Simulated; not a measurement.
Method: scalar-relativistic Kohn-Sham, r2SCAN, spin-polarised, spherical densities, finite nucleus; open shells are filled with parallel spins first (spin-orbit coupling, left out, can overturn this in heavy ions); meta-GGA in the generalised Kohn-Sham scheme; Fermi nuclear charge, rms radius of each element as measured or else 0.836 A^(1/3) + 0.57 fm; computed with a radial shooting solver on a logarithmic mesh with Libxc functionals. Each species is in its NIST ground configuration. Rank Hg4+, Pb4+, Rn4+, W4+, Ta4+, Pt4+, Au4+, Ir4+, Os4+, Re4+, Tl4+, Bi4+, At4+, Po4+, Hf4+ by radius at which the density is 0.001 e/bohr^3 (bohr), largest first.

Answer. Rn4+ 3.54, At4+ 3.47, Po4+ 3.27, Bi4+ 3.18, Re4+ 3.15, Os4+ 3.14, W4+ 3.12, Ir4+ 3.12, Pt4+ 3.11, Au4+ 3.08, Hg4+ 3.05, Ta4+ 3.04, Tl4+ 3.02, Pb4+ 2.98, Hf4+ 2.86.

Timing: 30 timed runs behind this took 0.24 to 0.3 s of wall time each (median 0.26 s), on one thread (processor not recorded).
